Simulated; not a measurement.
All-electron atom: At3+ in [Xe] 4f14 5d10 6s1 6p3 (not the ground configuration). Calculated with a radial shooting solver on a logarithmic mesh with Libxc functionals: Dirac Kohn-Sham, PBE, spin-unpolarised, spherical densities, finite nucleus; open shells fill j = l - 1/2 first; Fermi nuclear charge, rms radius 5.5391 fm.

Unscreened Slater integrals over Kohn-Sham orbitals (hartree). Large and small components are both included.

F0(6p3/2,6p3/2): 0.38953
F2(6p3/2,6p3/2): 0.21466
F0(6p3/2,6p1/2): 0.40737
G2(6p3/2,6p1/2): 0.21658
F0(6p3/2,6s1/2): 0.42767
G1(6p3/2,6s1/2): 0.25910
F0(6p3/2,5d5/2): 0.47430
F2(6p3/2,5d5/2): 0.15643
G1(6p3/2,5d5/2): 0.052974
G3(6p3/2,5d5/2): 0.048321
F0(6p1/2,6p1/2): 0.42928
F0(6p1/2,6s1/2): 0.45481
G1(6p1/2,6s1/2): 0.30967
F0(6p1/2,5d5/2): 0.51565
G3(6p1/2,5d5/2): 0.069876
F0(6s1/2,6s1/2): 0.48738
F0(6s1/2,5d5/2): 0.57139
G2(6s1/2,5d5/2): 0.11693
F0(5d5/2,5d5/2): 0.79909
F2(5d5/2,5d5/2): 0.42181
F4(5d5/2,5d5/2): 0.28421

Run time: the run behind this needed 0.19 s (wall time) on one thread (processor not recorded).
